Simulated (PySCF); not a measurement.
The PySCF input:
```python
from pyscf import gto, scf, dft

mol = gto.Mole()
mol.atom = '''
    C     0.500745    0.818192   -0.329882
    C    -0.705862    1.170094   -0.088733
    C    -1.009651   -0.279132    0.338490
    C     0.262979   -1.107492    0.193110
    C     1.271335   -0.335880   -0.262403
    H    -1.359705    2.012629   -0.113411
    H    -1.348749   -0.270467    1.378817
    H    -1.802422   -0.671869   -0.305416
    H     0.292823   -2.155447    0.434830
    H     2.300774   -0.509533   -0.498311
'''
mol.basis = 'def2-svp'
mol.charge = 1
mol.spin = 0
mol.verbose = 4
mol.build()

mf = dft.RKS(mol)
mf.xc = 'r2scan'
mf = mf.density_fit(auxbasis='def2-universal-jkfit')
mf.kernel()
```

### Question
What does this run give for the Mulliken (on the basis functions themselves) charges in atom order, HOMO energy, total energy, HOMO-LUMO gap?

### Answer

```json
{
  "Mulliken (on the basis functions themselves) charges in atom order": "C1 0.28, C2 -0.06, C3 -0.02, C4 -0.04, C5 0.07, H6 0.14, H7 0.18, H8 0.18, H9 0.13, H10 0.13",
  "HOMO energy": "-12.51 eV",
  "total_energy": "-192.842152 Ha",
  "HOMO-LUMO gap": "2.53 eV"
}
```

### Question
Roughly what does it cost on one core?

### Answer
roughly 18 core-seconds.
